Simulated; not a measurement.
Z-matrix (Å, degrees):
```
C
O 1 1.2606
O 1 1.2606 2 116.14
H 2 0.9735 1 114.45 3 -180.00
H 3 0.9735 1 114.45 2 -180.00
H 1 1.0938 2 121.93 4 0.00
```
Charge +1, spin multiplicity 1.

The numbers are results of frozen-core CCSD(T)/cc-pVTZ // PBE0-D4/def2-TZVP, not measurements.

```json
{
  "HF energy": "-189.14514 Ha",
  "MP2 correlation energy": "-0.61727 Ha"
}
```

**Question.** Estimate the CCSD correlation energy, the (T) correction, the total energy and the T1 diagnostic.

**Answer.** 
- CCSD correlation energy = -0.62767 Ha
- (T) correction = -0.02430 Ha
- CCSD(T) total energy = -189.79710 Ha
- T1 diagnostic = 0.016
